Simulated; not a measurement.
Consider the redistribution: `[CH]1=[CH][GeH2]1` + `C[SiH](C)[AlH][Cl]` → `[Cl][GeH]1[CH]=[CH]1` + `C[SiH](C)[AlH2]`.

Program: an electronic-structure code. Geometries: PBE0-D4/def2-TZVP. ΔE: electronic, gas phase. CCSD(T)/CBS is the MP2 limit (def2-TZVPP, def2-QZVPP) plus CCSD(T) − MP2 in def2-TZVPP, frozen cores. Functionals use def2-TZVPP. B3LYP here is the variant with VWN-RPA as its local correlation; programs differ in this. For Ge outer-core shells are correlated without core-valence functions, which leaves a few kJ/mol of doubt a bond. Scalar relativity is left out up to krypton. Each species was taken in one conformer, which may not be the lowest.

| level | ΔE (kJ/mol) |
| --- | --- |
| PBE0-D4 | 102.5 |
| B3LYP-D4 | 103.1 |
| B2PLYP | 104.3 |
| r2SCAN | 106.3 |
| PBE0 | 102.6 |
| CCSD(T)/def2-TZVPP | 103.6 |
| SCS-MP2/def2-QZVPP | 104.1 |
| HF/CBS(def2) | 98.9 |

**Question.** What does CCSD(T)/CBS give? (Best estimate.)

**Answer.** The program gave: +106.7 kJ/mol. The listed levels differ from it by -4.2, -3.6, -2.4, -0.4, -4.1, -3.1, -2.6, -7.8 kJ/mol.

Largest T1 diagnostic among the species: 0.013.

In def2-TZVPP, CCSD(T) changes the Hartree–Fock value by +4.6 kJ/mol (the triples alone add −0.2 kJ/mol) and MP2 changes it by +6.5 kJ/mol.

CCSD(T)/CBS has its own doubt, a few kJ/mol and more with outer-core shells, so smaller differences from it don't rank the levels.

Wall-clock times of runs on species here (7 to 13 atoms): PBE0-D4/def2-TZVPP single point (4 runs), 2.2 to 4.9 s each; PBE0-D4/def2-TZVP vibrational analysis (3 runs), 72 s to 3.6 min each. They ran on 2 to 4 threads of Arm Neoverse V1 or Intel Xeon 6975P-C (where recorded). Some hosts were shared, so the times are rough. The program was a development build.
